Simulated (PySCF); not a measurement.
Excitations are Tamm–Dancoff values on a coarser integration grid. The basis has no diffuse functions, so Rydberg states are missing or too high.

**CH$_{2}$B$_{2}$O, SMILES `BC1=BO1` (charge 0, multiplicity 1)**

Level of theory: PySCF with r2SCAN-D4/def2-TZVP.

```json
{
 "HOMO": "-5.76 eV",
 "dipole_moment": "0.557 e·Å",
 "LUMO": "-3.93 eV",
 "HOMO–LUMO gap": "1.83 eV",
 "S1 excitation (TDA)": "1.83 eV",
 "S1 oscillator strength": "0.001",
 "brightest of the four lowest singlets (TDA)": "3.97 eV",
 "T1 excitation (TDA)": "1.47 eV",
 "S1–T1 gap (TDA)": "0.36 eV",
 "vertical ionisation energy (Delta-SCF)": "8.49 eV",
 "total_energy": "-164.0372 Ha",
 "cost": "very roughly 5 core-minutes"
}
```

```xyz
6

B     -0.5572    -0.0048     0.1010
C      0.8811     0.0043    -0.0070
B      2.3306     0.2052    -0.8015
O      2.0292    -0.1802     0.5600
H     -1.1406    -0.9912    -0.2315
H     -1.1153     1.0210     0.3449
```
